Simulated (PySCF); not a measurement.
Electrostatic solvation of a mixed set.

All values: B3LYP/def2-SVPD (PySCF, non-relativistic), each on one gas-phase PBE0-D3(BJ)/def2-SVP geometry that isn't relaxed in the solvent. The solvent is an IEF-PCM continuum (Bondi radii, 1.10 Å for H, scaled by 1.2). Only the electrostatic response of the medium enters. Spin–orbit coupling is left out although an atom past zinc is present.

Problem. Order them by E(solvent) − E(gas) in acetone (ε = 20.49), most negative first (kcal/mol).
A. `Br[C@H]1[C@@H]2CC[C@H]1C2`
B. `[CH2:1]=[C:2]1[CH2:3][CH2:4][CH2:5][C@@H:6]1[Br:7]` with C1–C2–C3–C4 178°, C2–C3–C4–C5 -24°, C3–C4–C5–C6 37°, C4–C5–C6–Br7 80°
C. `Br[C@@H]1C[C@H]2C[C@@H]1C2`
D. `C[C@@]1(C=C[C@H]1C)Br`

Solution. B (-3.2), D (-2.9), C (-2.6), A (-2.3).

| SMILES | charge | ΔE (kcal/mol) | polarisation term (kcal/mol) | HOMO shift (eV) | dipole gas (D) | dipole solvent (D) | atoms | lowest singlet, gas (eV) | lowest singlet, solvent (eV) |
| --- | --- | --- | --- | --- | --- | --- | --- | --- | --- |
| C=C1CCC[C@@H]1Br | 0 | -3.2 | -3.8 | +0.03 | 2.29 | 3.18 | 16 | 5.09 | 5.15 |
| C[C@@H]1C=C[C@]1(C)Br | 0 | -2.9 | -3.5 | +0.01 | 2.33 | 3.30 | 16 | 5.47 | 5.54 |
| Br[C@@H]1C[C@H]2C[C@@H]1C2 | 0 | -2.6 | -3.1 | -0.13 | 2.41 | 3.28 | 16 | 6.00 | 6.09 |
| Br[C@H]1[C@@H]2CC[C@H]1C2 | 0 | -2.3 | -2.8 | -0.10 | 2.27 | 3.06 | 16 | 5.98 | 6.05 |

The polarisation term is half the interaction of the solute with the induced surface charges. Singlets are vertical TDDFT energies (frozen core, non-equilibrium response), the lowest in each medium.

Time and hardware: 8 timed runs behind this (TDDFT B3LYP/def2-SVPD; inputs of 16 atoms) took 28 to 90 s of wall time each (median 48 s), on one thread of various AMD EPYC, Arm Neoverse and Intel Xeon processors (where recorded). Some hosts were shared with other jobs, which can slow a run.
